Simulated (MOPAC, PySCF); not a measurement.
Stepwise substitution at one centre (In Cl-N(CH3)2). All species are isolated molecules in the gas phase. One relaxed conformer stands for each flexible species; it need not be the lowest. Strings in code marks are SMILES.

Quantity: redistribution energy (mixed species minus the weighted end members), in kJ/mol. Semi-empirical values (MOPAC) are differences of heats of formation.

Level 1: B3LYP/6-311+G** (LANL2DZ on In) // PBE0-D3(BJ)/def2-SVP (PySCF)
Level 2: M06-2X/6-31G* (LANL2DZ on In) // PBE0-D3(BJ)/def2-SVP (PySCF)
Level 3: frozen-core MP2/6-31G* (LANL2DZ on In) // PBE0-D3(BJ)/def2-SVP (PySCF)
Level 4: AM1 // PBE0-D3(BJ)/def2-SVP (MOPAC)

```tsv
species	level 1	level 2	level 3	level 4
1 of 3 Cl replaced by N(CH3)2: `C[N](C)[In]([Cl])[Cl]` (C–N–In–Cl torsion 180°)	-26.50	-26.96	-30.27	-6.45
2 of 3 Cl replaced by N(CH3)2: `C[N](C)[In]([Cl])[N](C)C` (C–N–In–Cl torsion -4°, Cl–In–N–C torsion 4°)	-25.07	-24.25	-27.47	-0.75
```
